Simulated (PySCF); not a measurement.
Family: closo-carboranes with the two carbons farthest apart. Gas-phase values, no solvent. Each species was relaxed from one start; no search for lower structures was made at this level.

The numbers are results of PySCF 2.14.0 with PBE-D3(BJ)/def2-SVP // PBE0-D3(BJ)/def2-SVP, not measurements. Excitations are Tamm–Dancoff values on a coarser integration grid. The basis has no diffuse functions, so Rydberg states are missing or too high.

| species | S1 excitation (TDA) (eV) | dipole moment (D) | HOMO–LUMO gap (eV) |
|---|---|---|---|
| closo-1,5-C2B3H5 | 6.17 | 0.00 | 6.14 |
| closo-1,10-C2B8H10 | 5.94 | 0.00 | 5.71 |
| closo-1,12-C2B10H12 | 6.99 | 0.00 | 6.88 |
